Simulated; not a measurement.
Results of a calculation; reference values are marked as such.
Pa4+, 87 electrons, occupied as [Hg] 5f(5/2: 2, 7/2: 0) 6p(1/2: 2, 3/2: 3) (not the ground configuration). Code: a radial shooting solver on a logarithmic mesh with Libxc functionals. Model: Dirac Kohn-Sham, BLYP, spin-unpolarised, spherical densities, finite nucleus; Fermi nuclear charge, rms radius 5.6995 fm.

Normalised radial functions P(r) = r R(r) (large component), r in bohr:

| r | 6s1/2 |
|---|---|
| 0.001551 | 0.0838 |
| 0.002069 | 0.0977 |
| 0.002782 | 0.1117 |
| 0.00374 | 0.1233 |
| 0.004988 | 0.1290 |
| 0.006707 | 0.1244 |
| 0.009017 | 0.1030 |
| 0.01212 | 0.0590 |
| 0.01617 | -0.0075 |
| 0.02174 | -0.0925 |
| 0.02923 | -0.1690 |
| 0.0393 | -0.1920 |
| 0.05241 | -0.1175 |
| 0.07047 | 0.0606 |
| 0.09474 | 0.2413 |
| 0.1274 | 0.2374 |
| 0.1699 | -0.0299 |
| 0.2284 | -0.3454 |
| 0.3071 | -0.2733 |
| 0.4096 | 0.2153 |
| 0.5507 | 0.5576 |
| 0.7404 | 0.1898 |
| 0.9954 | -0.5870 |
| 1.328 | -0.9922 |
| 1.785 | -0.7944 |
| 2.4 | -0.3615 |
| 3.226 | -0.0909 |
| 4.303 | -0.0118 |
| 5.786 | -0.0006 |

6s1/2: eigenvalue -79.309 eV, 5 radial nodes at r = 0.0157, 0.0645, 0.166, 0.366, 0.798 bohr, <r> = 1.49 bohr, 90 % of the charge inside 2.11 bohr.

Run time: the run behind this took 0.19 s on one thread (processor not recorded).
